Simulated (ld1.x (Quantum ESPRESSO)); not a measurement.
**Building the RRKJ potential for Hf (PBE, scalar-relativistic).**

Input for ld1.x (Quantum ESPRESSO) 7.5:

```
&input
   title='Hf', zed=72., rel=1, dft='PBE', iswitch=3,
   config='[Xe] 4f14 5d2 6s2 6p0',
   nld=3, rlderiv=2.25, eminld=-7.0, emaxld=5.0, deld=0.02
 /
 &inputp
   pseudotype=2, tm=.false., rho0=0.001, lloc=1,
   nlcc=.false.,
   file_pseudopw='Hf.UPF', file_wfcaegen='ae.wfc', file_wfcncgen='nc.wfc', file_beta='beta', file_chi='chi'
 /
3
5S  1  0   2.00   0.00  1.70  1.70  0.0
5D  3  2   2.00   0.00  2.05  2.05  0.0
5P  2  1   6.00   0.00  0.60  0.60  0.0
 &test
   configts(1)='5s2 5p6 5d2 6s2 6p0'
 /
```

Command:

```bash
ld1.x < Hf.in > Hf.out
```

Output (shortened: banner, matrices, multipoles, cross overlaps and the repeated all-electron block are left out):

```
[... start of the log left out ...]

     s(1S/1S) =  1.000000  <r> =   0.0190  <r2> =    0.0005  r(max) =   0.0120
     s(2S/2S) =  1.000000  <r> =   0.0804  <r2> =    0.0076  r(max) =   0.0679
     s(2P/2P) =  1.000000  <r> =   0.0717  <r2> =    0.0063  r(max) =   0.0556
     s(3S/3S) =  1.000000  <r> =   0.2086  <r2> =    0.0498  r(max) =   0.1917
     s(3P/3P) =  1.000000  <r> =   0.2085  <r2> =    0.0504  r(max) =   0.1893
     s(4S/4S) =  1.000000  <r> =   0.4682  <r2> =    0.2475  r(max) =   0.4375
     s(4P/4P) =  1.000000  <r> =   0.4976  <r2> =    0.2818  r(max) =   0.4599
     s(3D/3D) =  1.000000  <r> =   0.1890  <r2> =    0.0419  r(max) =   0.1550
     s(5S/5S) =  1.000000  <r> =   1.1348  <r2> =    1.4495  r(max) =   1.0109
     s(5P/5P) =  1.000000  <r> =   1.3423  <r2> =    2.0507  r(max) =   1.1599
     s(4D/4D) =  1.000000  <r> =   0.5352  <r2> =    0.3323  r(max) =   0.4716
     s(4F/4F) =  1.000000  <r> =   0.6773  <r2> =    0.5953  r(max) =   0.4542
     s(5D/5D) =  1.000000  <r> =   2.5139  <r2> =    7.9530  r(max) =   1.6876
     s(6S/6S) =  1.000000  <r> =   3.4500  <r2> =   13.5887  r(max) =   2.8888
     s(6P/6P) =  1.000000  <r> =   5.1293  <r2> =   30.7367  r(max) =   4.0484

     ------------------------ End of All-electron run ------------------------

     --------------------- Generating NC pseudopotential ---------------------

      Generating local pot.: lloc=1, matching radius rcloc =   0.6000
     Message from routine find_coeff:
     giving up minimization, the error is still 0.9599E+02

      Wfc   5S  rcut= 1.688  Estimated cut-off energy=       18.97 Ry
      Using 4 Bessel functions for this wfc, rho(0) = 0.001
      This function has    0 nodes for 0 < r <    1.688
           0        1272        1271   99.318700937059646

 %%%%%%%%%%%%%%%%%%%%%%%%%%%%%%%%%%%%%%%%%%%%%%%%%%%%%%%%%%%%%%%%%%%%%%%%%%%%%%
     Error in routine compute_chi (1):
     n is too large
 %%%%%%%%%%%%%%%%%%%%%%%%%%%%%%%%%%%%%%%%%%%%%%%%%%%%%%%%%%%%%%%%%%%%%%%%%%%%%%

     stopping ...
```

The run stopped because near the origin the numerical χ = (ε − T − V_loc)φ did not join its small-r series within 0.05 bohr.

The run took about 0.13 s on one core of a shared server CPU.
